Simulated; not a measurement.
A search over several starts for the lowest SCF solution of trans-MnF2(en)2 (C4H16F2MnN4) at the given spin, in a small basis.

```yaml
crystal:
  periodic: [false, false, false]
  atoms:
    - {symbol: Mn, position_ang: [0.165020, -0.174972, -0.010621]}
    - {symbol: F, position_ang: [-0.128026, -0.640297, 1.896647]}
    - {symbol: F, position_ang: [0.627942, 0.116543, -1.917895]}
    - {symbol: N, position_ang: [2.317120, 0.358112, 0.604744]}
    - {symbol: C, position_ang: [2.676957, 1.548085, -0.168519]}
    - {symbol: C, position_ang: [1.645831, 2.651733, 0.036938]}
    - {symbol: N, position_ang: [0.315340, 2.176569, -0.325672]}
    - {symbol: H, position_ang: [2.236686, 0.543068, 1.607619]}
    - {symbol: H, position_ang: [3.009094, -0.381564, 0.487378]}
    - {symbol: H, position_ang: [3.681225, 1.948442, 0.075636]}
    - {symbol: H, position_ang: [2.658939, 1.244942, -1.229047]}
    - {symbol: H, position_ang: [1.639307, 2.956386, 1.101215]}
    - {symbol: H, position_ang: [1.977354, 3.537871, -0.543624]}
    - {symbol: H, position_ang: [0.321007, 1.812170, -1.295745]}
    - {symbol: H, position_ang: [-0.387929, 2.905733, -0.221142]}
    - {symbol: N, position_ang: [-2.186459, -0.171391, 0.349740]}
    - {symbol: C, position_ang: [-2.757869, -1.461632, -0.019459]}
    - {symbol: C, position_ang: [-1.725535, -2.568869, 0.158741]}
    - {symbol: N, position_ang: [-0.524019, -2.281795, -0.627378]}
    - {symbol: H, position_ang: [-1.809852, -0.213626, 1.314207]}
    - {symbol: H, position_ang: [-2.866483, 0.581796, 0.263467]}
    - {symbol: H, position_ang: [-3.656462, -1.737844, 0.570878]}
    - {symbol: H, position_ang: [-3.076506, -1.421807, -1.078917]}
    - {symbol: H, position_ang: [-1.407414, -2.584203, 1.214900]}
    - {symbol: H, position_ang: [-2.197348, -3.540252, -0.090687]}
    - {symbol: H, position_ang: [-0.716577, -2.179905, -1.626760]}
    - {symbol: H, position_ang: [0.168646, -3.023310, -0.526625]}
basis:
  gaussian: {orbitals: def2-SVP, initial_orbitals: start.molden}
magnetization: {spin_polarized: true, initial_magnetization: 5}
hamiltonian: {xc: pbe0, dispersion: d4}
output: {orbitals: {seedname: orbitals}}
```

The file start.molden holds the orbitals of an earlier run on this structure, at another level or in another basis.

```sh
$ dft run in.yaml --threads 2 --pin off --events-out ev --progress --plain --max-ram 32768MiB --backend cuda --devices 0, --max-vram 18GiB
```

Output, abridged:

```
Functional definition: PBE0
2609 factors; integrals over basis functions are off by at most 1.2e-3 eV
mean field evaluation 1: about -47088.3031 eV, gradient 4.0e0 eV
mean field evaluation 2: about -47088.3921 eV, gradient 9.8e-2 eV
mean field evaluation 4: about -47089.0711 eV, gradient 3.6e-3 eV
mean field evaluation 8: about -47072.0757 eV, gradient 6.3e1 eV
mean field evaluation 16: about -47089.0709 eV, gradient 2.5e-1 eV
mean field -47089.07115737 eV, -1730.4914469145 hartree, gradient 5.9e-5 eV, S^2 8.753400; 1 other end points of the search recorded, 0 dependent functions left out
reference -47089.07121937 eV, -1730.4914491929 hartree; 58, 53 occupied and 193, 198 virtual orbitals, 2609 factors
Total energy: -47089.70660038 eV, -1730.5147990143 hartree
```

Run time 19 s (2 threads of AMD EPYC 7R13 on a shared host and a share (18 GiB) of an NVIDIA H100 80GB HBM3), peak host memory 0.95 GiB.
